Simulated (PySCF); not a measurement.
Compound: C6H13NSi2.
Bonds: C1–C2 (double), C2–Si3, Si3–C4, C4–N5, N5–Si6, N5–C7, C7–C8 (double), C8–C9, C7–C9. Hydrogens: H10, H11 on C1; H12 on C2; H13, H14 on Si3; H15, H16 on C4; H17, H18, H19 on Si6; H20 on C8; H21, H22 on C9.

Definitions: NICS(0) = −σiso at the ring centroid; NICS(1) = −σiso and NICS(1)zz = −σzz at ±1 Å along the ring normal z. Level: GIAO PBE0/pcSseg-1 (PySCF, non-relativistic, gas phase) on the GFN2-xTB geometry, one conformer.

Ring bond lengths (Å), with Mayer bond orders in brackets: C7–C8 1.306 (1.63), C8–C9 1.507 (0.92), C9–C7 1.490 (0.98).

Give the NICS values of each ring in ppm.

| ring | type | NICS(0) | NICS(1), two faces | NICS(1)zz, two faces | rms pucker (Å) | centre to ring atoms, mean (Å) |
| --- | --- | --- | --- | --- | --- | --- |
| C7–C8–C9 | 3-membered carbocycle; formal bonds 1 double, 2 single | -33.2 | -6.6 / -6.6 | -14.1 / -13.5 | 0.00 | 0.83 |

What do they say, and how far can they be read as aromaticity?

- C7–C8–C9: mean NICS(1)zz -13.8 ppm, shielded. C9 has four or more neighbours, so the value isn't read as a sign of a π ring current. NICS(0) lies 27 ppm below the mean NICS(1).

What is the mean of the two in-plane components of NICS at the second NICS(1) probe listed for ring C7–C8–C9, 1 Å off the ring?

The isotropic value is a third of the trace: (3 × -6.6 − (-13.5))/2 = -3.1 ppm.

Shape of the structure used: `[CH2:1]=[CH:2][SiH2:3][CH2:4][N:5]([SiH3:6])[C:7]1=[CH:8][CH2:9]1`: C1–C2–Si3–C4 119°, C2–Si3–C4–N5 172°, Si3–C4–N5–Si6 95°, C4–N5–C7–C8 -5°.

Cost: the PBE0/pcSseg-1 NMR shielding run behind this (22 atoms in its input) needed 75 s of wall time on one thread of Intel Xeon Platinum 8259CL, with a peak memory of 1.1 GiB. The host was shared, so the time is rough.
